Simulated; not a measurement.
Neutral moscovium, configuration [Rn] 5f14 6d10 7s2 7p3 (a chosen configuration; the ground configuration is not known).

Calculated with a radial shooting solver on a logarithmic mesh with Libxc functionals: Dirac Kohn-Sham, OLYP, spin-unpolarised, spherical densities, point nucleus; open shells fill j = l - 1/2 first.

Energy parts (Ry):
| part | energy |
|---|---|
| total | -102475.1111 |
| kinetic | 156706.1687 |
| electron-nucleus | -293693.0312 |
| Hartree | 36037.4091 |
| exchange-correlation | -1525.6578 |

Orbitals (lengths in bohr, moments of r in powers of bohr; <r^-3> diverges for s and p1/2; r(90%) holds 90 % of the orbital's charge):
| orbital | occ. | eigenvalue (Ry) | r(90%) | <r^-3> |
|---|---|---|---|---|
| 1s1/2 | 2 | -15300.82 | 0.0177 | - |
| 2s1/2 | 2 | -3155.013 | 0.0615 | - |
| 2p1/2 | 2 | -3054.669 | 0.0517 | - |
| 2p3/2 | 4 | -2117.195 | 0.0706 | 82180 |
| 3s1/2 | 2 | -850.2065 | 0.151 | - |
| 3p1/2 | 2 | -806.7144 | 0.144 | - |
| 3p3/2 | 4 | -578.5913 | 0.178 | 22640 |
| 3d3/2 | 4 | -520.0621 | 0.157 | 4114 |
| 3d5/2 | 6 | -482.8844 | 0.166 | 2668 |
| 4s1/2 | 2 | -246.3658 | 0.312 | - |
| 4p1/2 | 2 | -226.0219 | 0.310 | - |
| 4p3/2 | 4 | -160.3871 | 0.372 | 6726 |
| 4d3/2 | 4 | -131.7320 | 0.368 | 1202 |
| 4d5/2 | 6 | -121.5733 | 0.384 | 749.7 |
| 4f5/2 | 6 | -84.01840 | 0.365 | 206.0 |
| 4f7/2 | 8 | -81.00014 | 0.372 | 185.4 |
| 5s1/2 | 2 | -65.89098 | 0.601 | - |
| 5p1/2 | 2 | -56.90033 | 0.616 | - |
| 5p3/2 | 4 | -37.70538 | 0.739 | 1961 |
| 5d3/2 | 4 | -25.48976 | 0.789 | 319.8 |
| 5d5/2 | 6 | -22.85638 | 0.825 | 195.0 |
| 6s1/2 | 2 | -12.91830 | 1.20 | - |
| 6p1/2 | 2 | -9.60556 | 1.29 | - |
| 5f5/2 | 6 | -8.30516 | 0.971 | 41.25 |
| 5f7/2 | 8 | -7.71998 | 0.995 | 36.50 |
| 6p3/2 | 4 | -5.32013 | 1.61 | 409.6 |
| 6d3/2 | 4 | -1.65922 | 2.10 | 45.77 |
| 6d5/2 | 6 | -1.29761 | 2.27 | 26.01 |
| 7s1/2 | 2 | -1.25518 | 2.97 | - |
| 7p1/2 | 2 | -0.53154 | 3.78 | - |
| 7p3/2 | 1 | -0.16698 | 6.36 | 24.46 |

The highest occupied level is 7p3/2 at -2.272 eV. The density falls to 0.001 e/bohr^3 at r = 4.66 bohr. Summed over all electrons, <r^2> = 93.16 bohr^2, which gives a Langevin (diamagnetic) susceptibility term of -73.8 x 10^-6 cm^3/mol.

The run behind this took 0.27 s on one thread (processor not recorded).
